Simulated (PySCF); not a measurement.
Computed structure and properties of [La(mal)]2+

System: [La(mal)]2+ (singlet); start: template (C2v). Method: PySCF 2.14.0, RKS PBE0, La def2-SVP with ECP46, O def2-SVP, C def2-SVP, H def2-SVP; non-relativistic Hamiltonian with scalar-relativistic core potentials where named; density fitting; no spin-orbit coupling.

Input of the relaxation:

```python
mol = gto.M(atom='''
La     0.00000     0.00000    -1.01113
O      1.40000    -0.00000     1.13217
O     -1.40000     0.00000     1.13217
C      1.24000    -0.00000     2.39217
C     -1.24000     0.00000     2.39217
C      0.00000     0.00000     3.05217
H      2.17000    -0.00000     2.99217
H     -2.17000     0.00000     2.99217
H      0.00000     0.00000     4.13217''',
    basis={'La': 'def2-SVP', 'O': 'def2-SVP', 'C': 'def2-SVP', 'H': 'def2-SVP'},
    ecp={'La': 'def2-SVP'},
    charge=2, spin=0)
mf = dft.RKS(mol, xc='PBE0')
mf.grids.atom_grid = (50, 194)  # f atoms: unpruned, at least (60, 302)
mf = mf.density_fit()  # fitting sets: La def2-universal-JKFIT, O def2-universal-JKFIT, C def2-universal-JKFIT, H def2-universal-JKFIT
mf.conv_tol = 1e-08; mf.max_cycle = 55
mf.kernel(dm0)  # dm0: converged density of the start geometry
# quasi-Newton relaxation in Cartesian coordinates to a largest gradient under 0.00045 Eh/bohr, steps kept in the point group
```

Run from Python with OMP_NUM_THREADS=2; the lines above give its settings. Where DIIS fails, smearing, a level shift and second-order steps follow.
It took 34 s on 2 threads of Arm Neoverse V1 (shared host), from the converged density of the start.

Course of the relaxation:

```tsv
step	energy above end (eV)	largest force component within the symmetry (eV/Å)
0	1.5372	5.296
1	0.7677	4.571
2	0.0842	1.764
3	0.0169	0.854
4	0.0005	0.111
5	0.0000	0.017
6	0.0000	0.009
```

Relaxed geometry (C2v):

```xyz
9

La    0.0000    0.0000   -0.6710
O     1.3263    0.0000    1.0709
O    -1.3263    0.0000    1.0709
C     1.2214    0.0000    2.3645
C    -1.2214    0.0000    2.3645
C     0.0000    0.0000    3.0348
H     2.1708    0.0000    2.9223
H    -2.1708    0.0000    2.9223
H     0.0000    0.0000    4.1271
```

```csv
contact,Å
La1–O2 (mal),2.189
```

On the finer grid (75, 302):

```json
{
  "HOMO": "-16.45 eV",
  "LUMO": "-12.08 eV",
  "Dipole about the centre of mass": "1.88 D",
  "Set of Mulliken populations of La1 outside the core potential": "s 2.07, p 6.04, d 0.89, f 0.12",
  "D3(BJ) dispersion energy (not in the energies)": "-0.204 eV"
}
```

| atom | Mulliken (e) | Löwdin (e) | spin (e) |
| --- | --- | --- | --- |
| La1 | 1.87 | 1.55 | 0.00 |
| O2 | -0.40 | -0.12 | 0.00 |
| O3 | -0.40 | -0.12 | 0.00 |
| C4 | 0.30 | 0.25 | 0.00 |
| C5 | 0.30 | 0.25 | 0.00 |
| C6 | -0.14 | -0.09 | 0.00 |
| H7 | 0.16 | 0.09 | 0.00 |
| H8 | 0.16 | 0.09 | 0.00 |
| H9 | 0.15 | 0.10 | 0.00 |

On the grid (50, 194), as all that follows. Harmonic modes: a minimum; lowest 152 cm⁻¹ (negative: unstable), highest 3247 cm⁻¹, zero-point energy 1.570 eV.

Taking off one mal (charge -1, singlet; the rest: singlet) in vacuum, both parts rigid, costs 24.51 eV; the small basis without counterpoise inflates it. Most of it is the attraction of opposite charges; other ways to part are cheaper, and one spin state was tried for the rest.

Rigid scan of mal along the line from its metal:

| distance to the donors' midpoint (Å) | energy (eV) |
| --- | --- |
| 1.44 | 1.565 |
| 1.54 | 0.640 |
| 1.64 | 0.146 |
| 1.74 | 0.000 |
| 1.84 | 0.120 |
| 1.94 | 0.435 |
| 2.14 | 1.416 |

One start shape was tried, so this needn't be the lowest isomer.
